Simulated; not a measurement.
Reactions of GaH8NSi2, SMILES `[NH2][GaH][SiH2][SiH3]`.

Program: an electronic-structure code. Geometries: PBE0-D4/def2-TZVP. ΔE: electronic, gas phase. CBS: MP2 limit from def2 TZ/QZ plus the TZ coupled-cluster correction, frozen cores. This one scheme is used for every species. DFT in def2-TZVPP. No spin–orbit coupling; open shells (•) take unrestricted orbitals. For Br, Ga, Se outer-core shells are correlated without core-valence functions, which leaves a few kJ/mol of doubt a bond. Scalar relativity is left out up to krypton. One conformer a species, not always the lowest.

| reaction | PBE0-D4 (eV) | HF/CBS(def2) (eV) | r2SCAN-D4 (eV) | PBE-D4 (eV) | CCSD(T)/CBS(def2) (eV) |
| --- | --- | --- | --- | --- | --- |
| `[NH2][GaH][SiH2][SiH3]` + `[NH2][AlH2]` → `[AlH2][NH][SiH2][SiH3]` + `[NH2][GaH2]` | -0.09 | -0.39 | -0.14 | -0.03 | -0.17 |
| `[NH2][GaH][SiH2][SiH3]` + H₂O → `[NH2][GaH][OH]` + disilane | -0.18 | -0.59 | -0.30 | -0.16 | -0.29 |
| `[NH2][GaH][SiH2][SiH3]` + `BBr` → `B[SiH2][SiH3]` + `[NH2][GaH][Br]` | -0.06 | -0.32 | -0.09 | 0.00 | -0.04 |
| `[NH2][GaH][SiH2][SiH3]` + `N[SiH2][SeH]` → `[SiH3]N[SiH2][SeH]` + `[NH2][GaH][SiH3]` | -0.30 | -0.63 | -0.37 | -0.24 | -0.46 |
| `[NH2][GaH][SiH2][SiH3]` + H₂ → `[SiH3][SiH2][GaH2]` + NH₃ | 0.33 | 0.16 | 0.42 | 0.39 | 0.44 |
| `[NH2][GaH][SiH2][SiH3]` + H₂O → `[NH2][GaH][SiH2]O` + SiH₄ | -0.48 | -0.96 | -0.60 | -0.44 | -0.62 |
| `[NH2][GaH][SiH2][SiH3]` + `NBS` → `NB(S)[SiH2][SiH3]` + `[NH2][GaH2]` | 0.41 | 0.45 | 0.41 | 0.40 | 0.43 |
| `[NH2][GaH][SiH2][SiH3]` → `[NH2][GaH]`• + `[SiH2][SiH3]`• | 3.07 | 2.12 | 2.95 | 3.06 | 3.28 |
| `[NH2][GaH][SiH2][SiH3]` + `B[SeH]` → `[NH2][GaH][SeH]` + `B[SiH2][SiH3]` | 0.32 | 0.07 | 0.31 | 0.39 | 0.31 |
| `[NH2][GaH][SiH2][SiH3]` + `NC(=O)S` → `O=C(S)N[SiH3]` + `[NH2][GaH][SiH3]` | -0.27 | -0.61 | -0.35 | -0.23 | -0.46 |

Largest T1 diagnostic: 0.016, for `[NH2][GaH]`•.

Wall-clock times of runs on species here (2 to 13 atoms): PBE-D4/def2-TZVPP single point (26 runs), 0.1 to 3.9 s each; r2SCAN-D4/def2-TZVPP single point (26 runs), 0.2 to 9 s each; PBE0-D4/def2-TZVP relaxation (26 runs), 0.15 s to 3.2 min each; PBE0-D4/def2-TZVP vibrational analysis (20 runs), 0.15 s to 3.1 min each. They ran on 2 to 4 threads of various AMD EPYC and Arm Neoverse processors (where recorded). Some hosts were shared with other jobs. The program was a development build.
